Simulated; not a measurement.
CH5NO2Si (`N[SiH2]OC=O`), relaxed with RKS PBE0-D4/def2-TZVP from a PBE-D4/def2-SVP geometry. The force threshold is 0.005 eV/Å; the program also tests the step.

The species carries charge 0 and has multiplicity 1.

Start:

```xyz
10

N    -0.315   -1.354    1.505
Si   -0.375    0.094    0.576
O     0.567   -0.106   -0.895
C     0.620    0.937   -1.733
O     0.067    2.004   -1.549
H    -0.822   -2.186    1.197
H     0.542   -1.612    2.001
H     0.263    1.189    1.367
H    -1.792    0.334    0.165
H     1.245    0.699   -2.634
```

```json
{"step": "1", "energy (eV)": "-14574.6651", "largest force (eV/Å)": "1.168", "largest move (Å)": "0.000"}
{"step": "2", "energy (eV)": "-14574.7265", "largest force (eV/Å)": "0.468", "largest move (Å)": "0.034"}
{"step": "3", "energy (eV)": "-14574.7386", "largest force (eV/Å)": "0.160", "largest move (Å)": "0.021"}
{"step": "4 (rejected)", "energy (eV)": "-14574.7385", "largest force (eV/Å)": "0.204", "largest move (Å)": "0.022"}
{"step": "5", "energy (eV)": "-14574.7401", "largest force (eV/Å)": "0.083", "largest move (Å)": "0.011"}
{"step": "6", "energy (eV)": "-14574.7416", "largest force (eV/Å)": "0.095", "largest move (Å)": "0.047"}
{"step": "7", "energy (eV)": "-14574.7423", "largest force (eV/Å)": "0.025", "largest move (Å)": "0.011"}
{"step": "8", "energy (eV)": "-14574.7424", "largest force (eV/Å)": "0.005", "largest move (Å)": "0.002"}
{"step": "9", "energy (eV)": "-14574.7424", "largest force (eV/Å)": "0.001", "largest move (Å)": "0.001"}
```

End:

```xyz
10

N    -0.289   -1.351    1.460
Si   -0.363    0.085    0.561
O     0.547   -0.087   -0.874
C     0.612    0.934   -1.717
O     0.073    1.993   -1.550
H    -0.828   -2.162    1.207
H     0.526   -1.597    1.998
H     0.258    1.170    1.346
H    -1.765    0.325    0.165
H     1.227    0.691   -2.596
```

Run time 14 s (4 threads of an Intel Xeon 6975P-C on a shared host); peak host memory 0.46 GiB.
